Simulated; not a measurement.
`[OH][GeH2][S][GaH2]` → `[OH][GeH]` + `[SH][GaH2]`  (germylene formation by 1,1-elimination)

Program: an electronic-structure code. Geometries: PBE0-D4/def2-TZVP. ΔE: electronic, gas phase. CCSD(T)/CBS adds triple-zeta CCSD(T) − MP2 to the extrapolated MP2 energy (def2 sets, frozen cores). Functionals use def2-TZVPP. B3LYP here is the variant with VWN-RPA as its local correlation; programs differ in this. For Ga, Ge outer-core shells are correlated without core-valence functions, which leaves a few kJ/mol of doubt a bond. Scalar relativity is left out up to krypton. One conformer a species, not always the lowest. Close contacts that the SMILES don't draw, and that count in the energies: Ga···O 2.10 Å in `[OH][GeH2][S][GaH2]`.

`[OH][GeH2][S][GaH2]`:

Cartesian coordinates in Å:
```
O 0.060 -0.838 0.615
Ge 0.095 0.983 1.021
S -0.746 1.633 -0.854
Ga -0.387 -0.602 -1.425
H 0.854 -1.334 0.833
H 1.579 1.286 1.301
H -0.765 1.163 2.280
H -1.703 -1.398 -1.697
H 1.013 -0.893 -2.074
```

`[OH][GeH]`:

Z-matrix (Å, degrees):
```
O
Ge 1 1.791
H 1 0.961 2 111.5
H 2 1.599 1 92.3 3 180.0
```

`[SH][GaH2]`:

```xyz
5

S     1.249   -0.160   -0.982
Ga   -0.560    0.341    0.163
H     1.587   -1.209   -0.214
H    -1.360    1.570   -0.366
H    -0.917   -0.543    1.398
```

CCSD(T)/CBS gives +189.9 kJ/mol.

Another level gave +205.2 kJ/mol. Which?
A. RPA@PBE/def2-TZVPP
B. r2SCAN0/def2-TZVPP
C. BLYP-D4/def2-TZVPP
D. B3LYP-D4/def2-TZVPP

B. r2SCAN0 205.2, RPA@PBE/def2-TZVPP 181.0, B3LYP-D4 164.7, BLYP-D4 142.1 kJ/mol.

Largest T1 diagnostic among the species: 0.016.

From PBE to PBE0 (25 % exact exchange), in def2-TZVPP and without D4, ΔE moves by +24.5 kJ/mol. Leaving LDA and LC-ωPBE aside and taking each functional with its dispersion term where it has one, the values, not all of them listed here, spread over 72.4 kJ/mol, from BLYP-D4 to PBE-QIDH. LDA lies +51.0 kJ/mol from PBE without D4. In def2-TZVPP, CCSD(T) changes the Hartree–Fock value by +26.7 kJ/mol (the triples alone add +4.4 kJ/mol) and MP2 changes it by +43.4 kJ/mol.

CCSD(T)/CBS has its own doubt, a few kJ/mol and more with outer-core shells, so smaller differences from it don't rank the levels.

Wall-clock times of runs on species here (4 to 9 atoms): BLYP-D4/def2-TZVPP single point (3 runs), 0.75 to 2.7 s each; PBE0-D4/def2-TZVPP single point (3 runs), 1.1 to 4.7 s each; B3LYP-D4/def2-TZVPP single point (3 runs), 1.2 to 6.5 s each; PBE0-D4/def2-TZVP relaxation (3 runs), 7.5 to 71 s each; CCSD(T)/def2-TZVPP single point (3 runs), 5.5 s to 3.9 min each; PBE0-D4/def2-TZVP vibrational analysis (3 runs), 14 s to 2.8 min each. They ran on 2 to 4 threads of AMD EPYC 7R13 or Arm Neoverse V1 (where recorded). Some hosts were shared with other jobs. The program was a development build.
